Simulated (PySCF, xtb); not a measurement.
C₄H₆ClF, SMILES C[C@]1(F)C[C@H]1Cl.

xtb with GFN2-xTB at its own geometry gives an orbital gap of 6.72 eV and a dipole moment of 3.47 D.

Geometry: B3LYP-D3(BJ)/def2-SVP. The structure was generated by enumeration; whether it is a known compound was not checked.

What does ωB97X/def2-TZVP (PySCF) give? (Estimate from the structure and the level; the computed values follow.)

gap 13.01 eV (levels -10.17 and 2.84 eV), dipole 3.02 D.
